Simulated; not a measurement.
Reactions of `C=NC(O)O`.

Calculated with an electronic-structure code (gas phase, PBE0-D4/def2-TZVP geometries, no zero-point term in ΔE). CBS: MP2 limit from def2 TZ/QZ plus the TZ coupled-cluster correction, frozen cores. This one scheme is used for every species, atoms too. For atomizations the MP2-based limit and the directly extrapolated one differ by several kJ/mol either way, and by 10 to 25 for some Ge, Se and Sn compounds, so smaller differences from it don't rank the levels. DFT in def2-TZVPP. No spin–orbit coupling; open shells (•) take unrestricted orbitals. Spin–orbit coupling would lower the free atoms: a little for C, O. Bonds to Br are less sure, by a few kJ/mol each and by 10 to 20 or more in all where they break to atoms, as the def2 sets lack core-valence functions. Scalar relativity is left out up to krypton. Each species was taken in one conformer, which may not be the lowest.

```
                             reaction  PBE-D4 (kJ/mol)  ωB97M-V (kJ/mol)  CCSD/CBS(def2) (kJ/mol)
                `C=NC(O)O` → `NCOC=O`              -79               -74                      -66
 `C=NC(O)O` → 2 C• + 5 H• + N• + 2 O•             4088              3958                     3863
 `C=NC(O)O` + HBr → `OC(O)Br` + `C=N`               26                29                       30
              `C=NC(O)O` → `NC(=O)CO`             -110              -105                      -98
  `C=NC(O)O` + CH₄ → `C=NC(C)O` + H₂O                7                 4                       -7
`C=NC(O)O` + `BO` → `BOC(O)O` + `C=N`               21                14                       15
      `C=NC(O)O` + H₂ → `C=NCO` + H₂O              -40               -45                      -57
```

(1) Give the CCSD(T)/CBS values in the same order. (An estimate is asked.)

Largest T1 diagnostic: 0.015, for `NCOC=O`.

Results:

(1) The program gave: -66, 3943, 30, -97, -6, 17, -53 kJ/mol.

Wall times of runs on species here (2 to 12 atoms): PBE0-D4/def2-TZVPP single point (13 runs), 0.05 to 3.6 s each; PBE-D4/def2-TZVPP single point (13 runs), 0.1 to 2.8 s each; B97M-V/def2-TZVPP single point (10 runs), 0.15 to 12 s each; PBE0-D4/def2-TZVP vibrational analysis (10 runs), 0.15 s to 2 min each; PBE0-D4/def2-TZVP relaxation (13 runs), 0.15 to 30 s each; CCSD(T)/def2-TZVPP single point (13 runs), 0.1 s to 2.4 min each. They ran on 2 to 4 threads of various AMD EPYC, Arm Neoverse and Intel Xeon processors (where recorded). Some hosts were shared, so the times are rough. The program was a development build.
